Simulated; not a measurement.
A set of 12 reactions (substitution), with CCSD(T)/CBS values in kJ/mol:

```
                                                                                                                      reaction     ΔE
                                                                `CC[O][GaH2]` + `[OH][Ge][SH]` → `C[S][Ge][OH]` + `C[O][GaH2]`   20.5
                                                          `CC(C)(C)[NH][InH2]` + `C=CNCC` → `C=CN(CC)C(C)(C)C` + `[NH2][InH2]`    3.2
                                                                          `B[CH](C)[GeH3]` + `O[SiH3]` → `BC(C)O[SiH3]` + GeH₄   97.1
                                       `[CH3][In]([NH2])[Cl]` + `[CH3][Ga]([F])[SH]` → `C[S][Ga]([CH3])[F]` + `[NH2][InH][Cl]`   53.5
                                                                                 `CC1OCCCO1` + `C#CCO` → `C#CCOC` + `C1COCOC1`   52.4
                                                                         `C=C(F)C(=C)F` + `O[SiH3]` → `C=C(F)O[SiH3]` + `C=CF`   40.7
                                                                             `CCCCC(CC)CO` + `CC(C)N` → `CCCCNC(C)C` + `CCCCO`   32.4
`FC(F)(F)C1=CC(C(F)(F)F)=[O+][Ga-]([F])([F])[O]1` + `CB(O)F` → `C[B-]1(F)OC(C(F)(F)F)=CC(C(F)(F)F)=[O+]1` + `[OH][Ga]([F])[F]`  110.6
                                                        `C[BH][GeH2][F]` + `O[AsH][SiH3]` → `CO[AsH][SiH3]` + `[BH2][GeH2][F]`  104.8
                                                          `CB(O[SiH3])O[SiH3]` + `[MgH][SH]` → `C[S][MgH]` + `[SiH3]OBO[SiH3]`   71.8
                                                                                            `Cc1ccsc1` + HI → `Ic1ccsc1` + CH₄    2.8
                                                                    `CN[SiH](O)Br` + `[OH][MgH]` → `C[O][MgH]` + `N[SiH](O)Br`   18.8
```

Calculated with an electronic-structure code (gas phase, PBE0-D4/def2-TZVP geometries, no zero-point term in ΔE). CCSD(T)/CBS adds triple-zeta CCSD(T) − MP2 to the extrapolated MP2 energy (def2 sets, frozen cores). This one scheme is used for every species. DFT in def2-TZVPP. B3LYP here is the variant with VWN-RPA as its local correlation; programs differ in this. Elements past krypton have def2 core potentials. For As, Br, Ga, Ge, I, In, Mg outer-core shells are correlated without core-valence functions, which leaves a few kJ/mol of doubt a bond. Scalar relativity is left out up to krypton. Each species was taken in one conformer, which may not be the lowest.

(1) Give the mean, mean absolute and largest difference (level minus CCSD(T)/CBS, kJ/mol) for: r2SCAN-D4, PBE0-D4, B3LYP-D4, ωB97X-V, ωB97M-V, r2SCAN, PBE0, B3LYP, HF/def2-QZVPP, MP2/def2-QZVPP, SCS-MP2/def2-QZVPP, HF/CBS(def2), MP2/CBS(def2), CCSD/CBS(def2). (Best estimate.)

The largest T1 diagnostic in the set is 0.016, for `[NH2][InH2]` (customary mark 0.02).

CCSD(T)/CBS is a level of theory with its own doubt, and the functionals carry their triple-zeta basis error, so these figures describe this set and don't rank the functionals.

Results:

(1) The calculation gave: 
```
             level  mean  mean absolute  largest
         r2SCAN-D4  -1.3            3.6     -6.6
           PBE0-D4  -1.5            3.8     -7.3
          B3LYP-D4  -3.7            5.4    -16.2
           ωB97X-V  -3.9            5.6    -17.0
           ωB97M-V  -1.9            4.2     -9.5
            r2SCAN  -1.3            4.0     -6.6
              PBE0  -1.6            5.1     -9.7
             B3LYP  -4.0            8.2    -16.5
     HF/def2-QZVPP  -3.6           16.2    -35.2
    MP2/def2-QZVPP   0.2            4.4    -10.0
SCS-MP2/def2-QZVPP  -2.0            2.2     -5.9
      HF/CBS(def2)  -3.6           16.2    -35.4
     MP2/CBS(def2)   0.7            5.1     11.7
    CCSD/CBS(def2)   0.5            2.1      4.7
```

Wall times of runs on species here (2 to 27 atoms): PBE0-D4/def2-TZVPP single point (47 runs), 0.25 to 11 s each on 2 to 11 threads, plus one NVIDIA H100 GPU for 10 of the runs; r2SCAN-D4/def2-TZVPP single point (47 runs), 0.6 to 15 s each on 2 to 11 threads, plus one NVIDIA H100 GPU for 10 of the runs; B97M-V/def2-TZVPP single point (38 runs), 0.9 to 18 s each on 2 to 11 threads, plus one NVIDIA H100 GPU for 6 of the runs; CCSD(T)/def2-QZVPP single point (8 runs), 2.6 to 33 s each on 2 to 4 threads, plus one NVIDIA H100 GPU for 3 of the runs; PBE0-D4/def2-TZVP relaxation (47 runs), 0.85 s to 2.6 min each on 2 to 11 threads, plus one NVIDIA H100 GPU for 12 of the runs; PBE0-D4/def2-TZVP vibrational analysis (32 runs), 1.7 s to 13 min each on 2 to 4 threads. They ran on various AMD EPYC, Arm Neoverse and Intel Xeon processors (where recorded). Some hosts and some GPUs were shared with other jobs. The program was a development build.
